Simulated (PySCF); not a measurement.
# Effect of structural changes

Level of theory: TDDFT BHandHLYP/def2-SVPD circular dichroism and optical rotation, one conformer, gas phase in PySCF. Geometry: GFN2-xTB.

Each molecule in one low-energy conformer. The parent is O=CO[C@@H]1[C@@H](O)[C@H]1F.

The molecule is flexible and this is one conformer; a measurement averages over conformers.

(1) How does the specific rotation at 589.3 nm (origin-invariant length gauge) change along this series?
- O=CO[C@@H]1[C@@H](O)[C@H]1F (base)
- O=CO[C@@H]1[C@@H](O)[C@@H]1F (diastereomer)
- O=CO[C@@H]1[C@H](O)[C@@H]1F (diastereomer)
- O=CO[C@H]1[C@@H](O)[C@@H]1F (diastereomer)

## Answers

(1) 
| molecule | [α]589 (deg dm⁻¹ (g/mL)⁻¹) | S1 (eV) | R(S1), velocity form (10⁻⁴⁰ esu² cm²) |
| --- | --- | --- | --- |
| O=CO[C@@H]1[C@@H](O)[C@H]1F | -2.0 | 6.20 | -0.3 |
| O=CO[C@@H]1[C@@H](O)[C@@H]1F | -235.9 | 6.11 | -2.1 |
| O=CO[C@@H]1[C@H](O)[C@@H]1F | +64.2 | 6.20 | -1.9 |
| O=CO[C@H]1[C@@H](O)[C@@H]1F | +49.1 | 6.19 | +1.2 |

The specific rotation at 589.3 nm (origin-invariant length gauge) is lowest for O=CO[C@@H]1[C@@H](O)[C@@H]1F and highest for O=CO[C@@H]1[C@H](O)[C@@H]1F.

Timing: 4 timed runs behind this (inputs of 13 atoms) took 35 to 85 s of wall time each, on one thread of AMD EPYC 9R45 or Arm Neoverse V1. The hosts were shared with other jobs.
